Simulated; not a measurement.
The numbers below are computed, except where a source is named.
Md LXIX, configuration [Ar] 3d10 4s2 4p2.5 5s0.5 (fractional occupations, a model configuration).

Code: a radial shooting solver on a logarithmic mesh with Libxc functionals. Model: scalar-relativistic Kohn-Sham, TASK exchange with Perdew-Wang LDA correlation, spin-polarised, spherical densities, finite nucleus; open shells are filled with parallel spins first (spin-orbit coupling, left out, can overturn this in heavy ions); meta-GGA in the generalised Kohn-Sham scheme; Fermi nuclear charge, rms radius 5.89 fm (estimated from 0.836 A^(1/3) + 0.57 fm).

Energy parts (eV):
part                       energy
total                  -854272.03
kinetic                1074088.85
electron-nucleus      -2047494.79
Hartree                 129338.81
exchange-correlation    -10204.89

Orbitals (lengths in bohr, moments of r in powers of bohr; r(max) is where P^2 peaks):
| orbital | occ. | eigenvalue (eV) | <r> | <r^2> | r(max) |
|---|---|---|---|---|---|
| 1s up | 1 | -150876.7 | 0.01181 | 0.0001988 | 0.006775 |
| 1s down | 1 | -150869.7 | 0.01181 | 0.0001988 | 0.006775 |
| 2s up | 1 | -32884.78 | 0.04944 | 0.002923 | 0.04151 |
| 2s down | 1 | -32881.16 | 0.04944 | 0.002923 | 0.04151 |
| 2p up | 3 | -27198.31 | 0.04741 | 0.002762 | 0.03654 |
| 2p down | 3 | -27192.70 | 0.04741 | 0.002762 | 0.03655 |
| 3s up | 1 | -11630.80 | 0.1262 | 0.01824 | 0.1175 |
| 3s down | 1 | -11626.23 | 0.1262 | 0.01824 | 0.1175 |
| 3p up | 3 | -10058.70 | 0.1316 | 0.02011 | 0.1222 |
| 3p down | 3 | -10053.21 | 0.1316 | 0.02009 | 0.1222 |
| 3d up | 5 | -8936.630 | 0.1197 | 0.01664 | 0.09991 |
| 3d down | 5 | -8930.971 | 0.1196 | 0.01662 | 0.09993 |
| 4s up | 1 | -5688.229 | 0.2500 | 0.07044 | 0.2478 |
| 4s down | 1 | -5653.823 | 0.2493 | 0.07008 | 0.2474 |
| 4p up | 2.5 | -5098.638 | 0.2642 | 0.07918 | 0.2633 |
| 5s up | 0.5 | -3335.599 | 0.4183 | 0.1962 | 0.4352 |

The highest occupied level is 5s up at -3335.6 eV. The spin density at the nucleus is 17857 e/bohr^3 (1s -1175, 2s 49, 3s 94, 4s -1018, 5s 19908).

Empty levels of this run are not shown, since the potential may be unsettled where no density lies.

Timing: the run behind this took 0.2 s of wall time on one thread (processor not recorded).
